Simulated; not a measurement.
Cl6Ga2, singlet, at a GFN2-xTB geometry (such geometries of metal compounds can be far from the true shape). Base run: PBE/def2-SVP.

Here is a job for the program.
Input:
```yaml
crystal:
  periodic: [false, false, false]
  atoms:
    - {symbol: Ga, position_ang: [1.62364379, 0.00011826, 0.00217099]}
    - {symbol: Ga, position_ang: [-1.62364379, -0.00011826, -0.00217099]}
    - {symbol: Cl, position_ang: [-0.00012367, 1.64164477, 0.00306662]}
    - {symbol: Cl, position_ang: [2.57654889, -0.00326780, 1.85325519]}
    - {symbol: Cl, position_ang: [2.58149517, 0.00364351, -1.84635832]}
    - {symbol: Cl, position_ang: [0.00012367, -1.64164477, -0.00306662]}
    - {symbol: Cl, position_ang: [-2.58149517, -0.00364351, 1.84635832]}
    - {symbol: Cl, position_ang: [-2.57654889, 0.00326780, -1.85325519]}
basis:
  gaussian:
    orbitals: def2-SVP
hamiltonian:
  xc: pbe
```

Variants of this job, named by their change:

```json
[
 {"change": "base", "ΔE vs base (µEh)": "0.0"},
 {"change": "final_grid = 6, 12, 29", "ΔE vs base (µEh)": "34.6"},
 {"change": "accuracy = high", "ΔE vs base (µEh)": "-0.3"},
 {"change": "point_charge = charge:-1.0 position_ang:-2.1015, -5.173, -2.6344", "ΔE vs base (µEh)": "-4327"},
 {"change": "final_grid = 4, 8, 17", "ΔE vs base (µEh)": "-743"},
 {"change": "fitting.mean_field = cc-pVTZ-JKFIT", "ΔE vs base (µEh)": "-285"},
 {"change": "point_charge = charge:0.5 position_ang:-2.937, -5.158, -1.6987", "ΔE vs base (µEh)": "477"},
 {"change": "final_grid = 10, 20, 41", "ΔE vs base (µEh)": "-1.8"},
 {"change": "lower_state_search = full", "ΔE vs base (µEh)": "0.0"},
 {"change": "lower_state_search = light", "ΔE vs base (µEh)": "0.0"},
 {"change": "final_grid = 14, 28, 59", "ΔE vs base (µEh)": "-1.9"}
]
```
